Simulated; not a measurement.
```yaml
crystal:
  periodic: [false, false, false]
  atoms:
    - {symbol: Hf, position_ang: [0.002988, -0.010685, -1.861848]}
    - {symbol: C, position_ang: [-1.530966, -2.242248, 0.469535]}
    - {symbol: C, position_ang: [-0.690099, -1.008490, 0.329042]}
    - {symbol: C, position_ang: [0.747336, -0.964350, 0.319242]}
    - {symbol: C, position_ang: [1.663994, -2.152798, 0.344913]}
    - {symbol: C, position_ang: [1.151710, 0.415967, 0.326276]}
    - {symbol: C, position_ang: [2.558978, 0.920900, 0.447144]}
    - {symbol: C, position_ang: [-0.036231, 1.225309, 0.319854]}
    - {symbol: C, position_ang: [-0.081923, 2.722640, 0.403338]}
    - {symbol: C, position_ang: [-1.173718, 0.345222, 0.318452]}
    - {symbol: C, position_ang: [-2.613127, 0.766427, 0.370666]}
    - {symbol: H, position_ang: [-1.693324, -2.471599, 1.544916]}
    - {symbol: H, position_ang: [-1.052196, -3.125086, 0.005622]}
    - {symbol: H, position_ang: [-2.525618, -2.123261, -0.000686]}
    - {symbol: H, position_ang: [2.635023, -1.931291, -0.139313]}
    - {symbol: H, position_ang: [1.220065, -3.024694, -0.175443]}
    - {symbol: H, position_ang: [1.876333, -2.466757, 1.390484]}
    - {symbol: H, position_ang: [2.681623, 1.921264, -0.011520]}
    - {symbol: H, position_ang: [2.843457, 1.009168, 1.518351]}
    - {symbol: H, position_ang: [3.285205, 0.243467, -0.040761]}
    - {symbol: H, position_ang: [0.812992, 3.189881, -0.052980]}
    - {symbol: H, position_ang: [-0.119424, 3.050508, 1.465427]}
    - {symbol: H, position_ang: [-0.971417, 3.136807, -0.109072]}
    - {symbol: H, position_ang: [-2.780203, 1.725007, -0.157353]}
    - {symbol: H, position_ang: [-2.944102, 0.900036, 1.423837]}
    - {symbol: H, position_ang: [-3.280312, 0.010286, -0.088298]}
    - {symbol: Cl, position_ang: [2.195533, 0.049916, -2.785154]}
    - {symbol: Cl, position_ang: [-1.176160, 1.841968, -2.782740]}
    - {symbol: Cl, position_ang: [-1.006419, -1.953522, -2.791888]}
basis:
  gaussian: {orbitals: def2-TZVP, initial_orbitals: start.molden}
hamiltonian: {xc: pbe0, dispersion: d4}
scf: {omitted_lower_state_checks: [starts]}
output: {orbitals: {seedname: orbitals}}
```

The file start.molden holds the orbitals of an earlier run on this structure, at another level or in another basis.

```sh
$ dft run in.yaml --threads 4 --pin off --events-out ev --progress --plain --max-ram 6963MiB
```

(1) Does this run fit into the memory that it is given?

Results:

(1) No. It has 551 basis functions, and the program plans for 7.33 GiB where 6.79 GiB are given.

Timing: the PBE0-D4/def2-TZVP single point behind this (29 atoms in its input) lasted 22 s of wall time on 4 threads of Arm Neoverse V1. The host was shared, so the time is rough. The program was a development build.
